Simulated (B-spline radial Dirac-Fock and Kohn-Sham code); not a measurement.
# Magnetic form factor of the 3d shell of Pu⁶⁹⁺

System: plutonium as Pu⁶⁹⁺ in the configuration 1s2 2s2 2p6 3s2 3p6 3d7.

Calculated with a radial atomic solver, using configuration-average Dirac-Fock orbitals. ⟨j_K⟩ is the integral of the 3d radial density with the spherical Bessel function j_K(4πsr), s = sin θ/λ.

```
s (Å⁻¹)    ⟨j0⟩    ⟨j2⟩    ⟨j4⟩
      0  1.0000  0.0000  0.0000
   0.09  0.9989  0.0005  0.0000
   0.12  0.9980  0.0008  0.0000
   0.14  0.9973  0.0011  0.0000
   0.17  0.9960  0.0016  0.0000
   0.21  0.9939  0.0024  0.0000
   0.26  0.9906  0.0037  0.0000
   0.31  0.9867  0.0053  0.0000
   0.38  0.9801  0.0079  0.0000
   0.47  0.9697  0.0120  0.0001
   0.57  0.9557  0.0175  0.0001
    0.7  0.9340  0.0260  0.0003
   0.85  0.9042  0.0375  0.0006
   1.04  0.8601  0.0542  0.0013
   1.27  0.7987  0.0767  0.0028
   1.56  0.7123  0.1068  0.0059
```

Radial moments of the shell: ⟨r²⟩ = 0.01891, ⟨r⁴⟩ = 0.0006015, ⟨r⁶⟩ = 2.889e-05 in powers of bohr.
